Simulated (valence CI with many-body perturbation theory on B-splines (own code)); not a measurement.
## Rg⁹⁷⁺: electric-dipole lines

Method: valence CI with perturbative core correlation (CI+MBPT): four valence electrons over a frozen Dirac-Fock core [Ne], radial functions for each j: 11 s, 11 p, 9 d, 7 f, 5 g, 2 h, 1 i, with the one-electron correlation potential Σ1, the two-electron term Σ2, the three-electron term Σ3, Breit, model QED; selected CI, second order for the rest (own B-spline code, finite nucleus).

No measured spectrum was set against this ion. As an estimate, large intervals hold to a few tenths of a per cent, small ones and those within an open d or f shell to about a per cent. The start configuration was taken from a lighter ion of the sequence.

Lines 51 to 100 of 283 in falling wavelength, among levels below 57911 × 10³ cm⁻¹, chosen from the strongest by gf and those to the six lowest levels. Wavelengths and rates use the calculated energies. Electric multipoles are in the length gauge, E1 and E2 with the static RPA response of the core. Weak lines are less certain than strong ones. Lines between different terms over intervals too small for the method are left out, as are lines whose strength nearly cancels. The highest levels of a list are the least certain.

Levels are named by their leading jj configuration (3d3/2^4 stands for four electrons in 3d with j = 3/2), which in mixed levels can hold well under half, so a name can repeat and another be missing. Letters in brackets count levels of one name in rising energy.

| λ vac (nm) | Upper | Lower | A (s⁻¹) | S (a.u.) |
| --- | --- | --- | --- | --- |
| 3.376 | (3p1/2^2 3d3/2^2) J=2 | (3p1/2^2 3p3/2 3d3/2) J=2 | 1.11e+11 | 1.06e-02 |
| 3.372 | (3s 3p1/2 3p3/2 3d3/2) J=4 | (3s 3p1/2 3p3/2^2) J=3 | 1.84e+10 | 3.13e-03 |
| 3.364 | (3s^2 3p1/2 3d3/2) J=2 | (3s^2 3p1/2 3p3/2) J=1 | 1.39e+07 | 1.31e-06 |
| 3.354 | (3s 3p1/2 3p3/2 3d3/2) J=2 [e] | (3s^2 3p3/2 3d3/2) J=3 | 6.34e+10 | 5.90e-03 |
| 3.351 | (3p1/2^2 3p3/2 3d3/2) J=2 | (3s 3p1/2 3p3/2 3d3/2) J=2 [b] | 4.71e+10 | 4.38e-03 |
| 3.350 | (3s 3p1/2 3d3/2^2) J=3 | (3s 3p1/2 3p3/2 3d3/2) J=4 | 1.06e+11 | 1.38e-02 |
| 3.344 | (3p1/2^2 3d3/2^2) J=2 | (3s 3p1/2 3d3/2^2) J=3 | 1.85e+11 | 1.71e-02 |
| 3.339 | (3s 3p1/2 3p3/2 3d3/2) J=2 [b] | (3s 3p1/2 3p3/2^2) J=3 | 1.64e+11 | 1.51e-02 |
| 3.280 | (3s 3p1/2^2 3d3/2) J=1 | (3s 3p1/2^2 3p3/2) J=2 | 1.99e+10 | 1.04e-03 |
| 3.278 | (3p1/2^2 3p3/2 3d3/2) J=1 | (3s 3p1/2 3p3/2 3d3/2) J=2 [b] | 1.77e+11 | 9.21e-03 |
| 3.164 | (3s 3p1/2^2 3d3/2) J=2 | (3s 3p1/2^2 3p3/2) J=2 | 1.75e+10 | 1.37e-03 |
| 3.083 | (3p1/2^2 3p3/2 3d3/2) J=3 | (3s 3p1/2 3p3/2 3d3/2) J=4 | 8.17e+10 | 8.27e-03 |
| 3.076 | (3p1/2^2 3p3/2 3d3/2) J=2 | (3s 3p1/2 3p3/2 3d3/2) J=3 [a] | 7.59e+10 | 5.46e-03 |
| 3.063 | (3p1/2^2 3d3/2^2) J=0 | (3p1/2^2 3p3/2 3d3/2) J=1 | 2.01e+11 | 2.85e-03 |
| 2.756 | (3s^2 3p1/2 3d3/2) J=1 | (3s^2 3p1/2 3p3/2) J=2 | 2.83e+10 | 8.77e-04 |
| 2.681 | (3s^2 3p1/2 3d3/2) J=1 | (3s^2 3p1/2 3p3/2) J=1 | 3.00e+09 | 8.56e-05 |
| 1.531 | (3s 3p1/2 3p3/2 3d5/2) J=2 [b] | (3s^2 3p3/2 3d3/2) J=2 | 2.65e+11 | 2.35e-03 |
| 1.512 | (3s 3p1/2^2 3d5/2) J=2 | (3s^2 3p1/2 3d3/2) J=1 | 4.88e+11 | 4.16e-03 |
| 1.496 | (3s 3p1/2 3p3/2 3d5/2) J=4 [b] | (3s^2 3p3/2 3d3/2) J=3 | 2.29e+11 | 3.40e-03 |
| 1.466 | (3s 3p1/2 3p3/2 3d5/2) J=4 [c] | (3s^2 3p3/2 3d3/2) J=3 | 1.08e+11 | 1.51e-03 |
| 1.462 | (3s 3p1/2 3p3/2 3d5/2) J=3 [d] | (3s^2 3p3/2 3d3/2) J=2 | 1.74e+11 | 1.88e-03 |
| 1.446 | (3s 3p1/2 3p3/2 3d5/2) J=1 [a] | (3s 3p1/2 3p3/2^2) J=1 [b] | 4.31e+11 | 1.93e-03 |
| 1.420 | (3s 3p1/2 3p3/2 3d5/2) J=3 [d] | (3s^2 3p3/2 3d3/2) J=3 | 1.37e+11 | 1.35e-03 |
| 1.407 | (3s 3p1/2 3p3/2 3d5/2) J=1 [b] | (3s 3p1/2 3p3/2^2) J=1 [b] | 3.43e+11 | 1.41e-03 |
| 1.396 | (3s 3p1/2^2 3d5/2) J=3 | (3s^2 3p1/2 3d3/2) J=2 | 7.09e+10 | 6.67e-04 |
| 1.379 | (3s 3p1/2 3p3/2 3d5/2) J=2 [b] | (3s 3p1/2 3p3/2^2) J=2 [b] | 9.00e+11 | 5.83e-03 |
| 1.370 | (3s 3p1/2 3p3/2 3d5/2) J=1 [c] | (3s 3p1/2 3p3/2^2) J=1 [b] | 1.03e+12 | 3.94e-03 |
| 1.367 | (3s 3p1/2 3p3/2 3d5/2) J=3 [c] | (3s 3p1/2 3p3/2^2) J=2 [b] | 6.22e+11 | 5.49e-03 |
| 1.367 | (3s^2 3d3/2 3d5/2) J=3 | (3s^2 3p3/2 3d3/2) J=2 | 2.90e+12 | 2.56e-02 |
| 1.367 | (3s^2 3p3/2 3d5/2) J=2 | (3s^2 3p3/2^2) J=2 | 2.05e+12 | 1.29e-02 |
| 1.365 | (3s 3p1/2 3p3/2 3d5/2) J=0 | (3s 3p1/2 3p3/2^2) J=1 [b] | 3.03e+12 | 3.81e-03 |
| 1.361 | (3s 3p1/2 3p3/2 3d5/2) J=1 [a] | (3s 3p1/2 3p3/2^2) J=0 | 9.06e+11 | 3.38e-03 |
| 1.357 | (3s^2 3p1/2 3d5/2) J=2 | (3s^2 3p1/2 3p3/2) J=2 | 3.80e+11 | 2.34e-03 |
| 1.356 | (3s 3p1/2^2 3d5/2) J=2 | (3s^2 3p1/2 3d3/2) J=2 | 4.64e+09 | 2.86e-05 |
| 1.354 | (3s 3p1/2 3p3/2 3d5/2) J=3 [b] | (3s 3p1/2 3p3/2^2) J=3 | 2.15e+12 | 1.85e-02 |
| 1.352 | (3s 3p1/2 3p3/2 3d5/2) J=2 [a] | (3s 3p1/2 3p3/2^2) J=2 [a] | 2.00e+12 | 1.22e-02 |
| 1.349 | (3s^2 3p1/2 3d5/2) J=3 | (3s^2 3p1/2 3p3/2) J=2 | 2.86e+12 | 2.43e-02 |
| 1.348 | (3s 3p1/2^2 3d5/2) J=2 | (3s 3p1/2^2 3p3/2) J=1 | 1.95e+12 | 1.18e-02 |
| 1.346 | (3s^2 3d3/2 3d5/2) J=2 | (3s^2 3p3/2 3d3/2) J=2 | 1.19e+12 | 7.18e-03 |
| 1.343 | (3s 3p1/2 3p3/2 3d5/2) J=2 [d] | (3s 3p1/2 3p3/2^2) J=1 [b] | 3.56e+12 | 2.13e-02 |
| 1.343 | (3s^2 3p3/2 3d5/2) J=1 | (3s^2 3p3/2^2) J=0 | 3.14e+12 | 1.13e-02 |
| 1.342 | (3s^2 3d3/2 3d5/2) J=2 | (3s^2 3p3/2 3d3/2) J=1 | 2.18e+12 | 1.30e-02 |
| 1.342 | (3s 3p1/2 3p3/2 3d5/2) J=4 [b] | (3s 3p1/2 3p3/2^2) J=3 | 1.82e+12 | 1.95e-02 |
| 1.338 | (3s^2 3p1/2 3d5/2) J=2 | (3s^2 3p1/2 3p3/2) J=1 | 2.96e+12 | 1.75e-02 |
| 1.336 | (3s 3p1/2^2 3d5/2) J=3 | (3s 3p1/2^2 3p3/2) J=2 | 2.71e+12 | 2.23e-02 |
| 1.336 | (3s 3p1/2 3p3/2 3d5/2) J=2 [c] | (3s 3p1/2 3p3/2^2) J=1 [a] | 3.01e+12 | 1.77e-02 |
| 1.332 | (3s 3p1/2 3p3/2 3d5/2) J=2 [b] | (3s 3p1/2 3p3/2^2) J=3 | 5.93e+11 | 3.46e-03 |
| 1.331 | (3s^2 3d3/2 3d5/2) J=1 | (3s^2 3p3/2 3d3/2) J=1 | 1.48e+12 | 5.18e-03 |
| 1.330 | (3s 3p1/2 3p3/2 3d5/2) J=1 [c] | (3s 3p1/2 3p3/2^2) J=1 [a] | 1.95e+12 | 6.79e-03 |
| 1.330 | (3s^2 3d3/2 3d5/2) J=1 | (3s^2 3p3/2 3d3/2) J=0 | 1.61e+12 | 5.62e-03 |

Cost: the run behind this took 3 min of wall time on one thread of Arm Neoverse V2. The host was shared with other jobs.
